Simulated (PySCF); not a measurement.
CClF2NOSi, SMILES Cl[Si](F)(N=C=O)F.

Coordinates come from a B3LYP-D3(BJ)/def2-SVP optimisation. The structure was generated by enumeration, and PubChem lists no compound with its InChIKey, so it may never have been made. Other conformers were not sampled.

Two levels are set side by side: TDDFT-PBE/def2-SVPD (PySCF) and TDDFT-M06-2X/def2-SVPD (PySCF). Vertical, same geometry. The lowest singlet is HOMO→LUMO+1 81 %, HOMO−1→LUMO 18 % with PBE and HOMO→LUMO+2 38 %, HOMO−1→LUMO+1 37 %, HOMO−3→LUMO+2 6 % with the other functional; states are paired by order. Differences are taken from unrounded values.

```json
[
 {"quantity": "lowest singlet excitation (eV)", "TDDFT-PBE": "6.98"},
 {"quantity": "lowest triplet excitation (TDA) (eV)", "TDDFT-PBE": "6.39"},
 {"quantity": "first bright state (f over 0.05) (eV)", "TDDFT-PBE": "7.82"},
 {"quantity": "its oscillator strength", "TDDFT-PBE": "0.06"}
]
```

**Question.** These are the TDDFT-PBE values. What does TDDFT-M06-2X give? (Estimate from the structure and the level; the computed values follow.)

**Answer.** 
```tsv
quantity	TDDFT-M06-2X	TDDFT-PBE minus TDDFT-M06-2X
lowest singlet excitation (eV)	7.01	-0.03
lowest triplet excitation (TDA) (eV)	6.65	-0.26
first bright state (f over 0.05) (eV)	8.85	-1.03
its oscillator strength	0.09	-0.03
```

Rough cost on one machine, each run with all the roots and properties that it gave: TDDFT-M06-2X against TDDFT-PBE about 10 times.
